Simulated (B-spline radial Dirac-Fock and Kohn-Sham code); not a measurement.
Rn⁷⁺: non-radiative channels of the M1 vacancy

System: radon as Rn⁷⁺, [Xe] 4f14 5d10 6s1.

The run's input, task.json:

```json
{"items": [{
  "Z": 86,
  "q": 7,
  "cfg": [[1, 0, 2], [2, 0, 2], [2, 1, 6], [3, 0, 2], [3, 1, 6], [3, 2, 10], [4, 0, 2], [4, 1, 6], [4, 2, 10], [4, 3, 14], [5, 0, 2], [5, 1, 6], [5, 2, 10], [6, 0, 1]],
  "A": 222,
  "rrms": 5.6915,
  "do": ["binding", "quiet", "decay"],
  "holes": ["K", "L1", "L2", "L3", "M1", "M2", "M3", "M4", "M5", "N1", "N2", "N3", "N4", "N5", "N6", "N7"]
}]}
```

Launch: `python xray_run.py task.json out`

Calculated with an atomic code on a B-spline grid, using independent-particle radiative and Coulomb Auger rates from relativistic LDA hole-state orbitals, with Dirac-Fock energies. Kinetic energies are configuration averages from the vacuum level; the two-hole energies are estimated from single-hole states.

```csv
transition,kinetic energy (eV),width (meV),share (%)
M1-M3N3,6.41,1070,5.9
M1-M2O2,40.37,277,1.5
M1-M2O3,74.53,355,2.0
M1-M2O5,163.4,243,1.3
M1-M4N1,222.5,511,2.8
M1-M3N4,237.1,294,1.6
M1-M3N5,267.6,568,3.1
M1-M5N1,350.7,709,3.9
M1-M3N6,572.9,3930,21.6
M1-M3N7,580.9,4820,26.6
M1-M3O1,–,228,1.3
M1-M3O2,660.9,225,1.2
M1-M4N5,788.4,226,1.2
M1-M5N4,886.2,257,1.4
M1-M5N5,917.6,355,2.0
M1-M5N7,1231.4,343,1.9
```

A dash stands for an energy that rests on an unreliable hole state.

Coster-Kronig rates are the weakest part of this model and often come out 1.5 to 2.5 times too large. Channels within a few eV of threshold rest on estimated energies and may be closed in reality. The listed channels hold 79 % of the non-radiative rate. Summed by principal shells, of 18.2 eV in all: MMN 79.1 %, MMO 12.6 %, MNN 6.3 %, MNO 1.4 %, MMP 0.4 %.
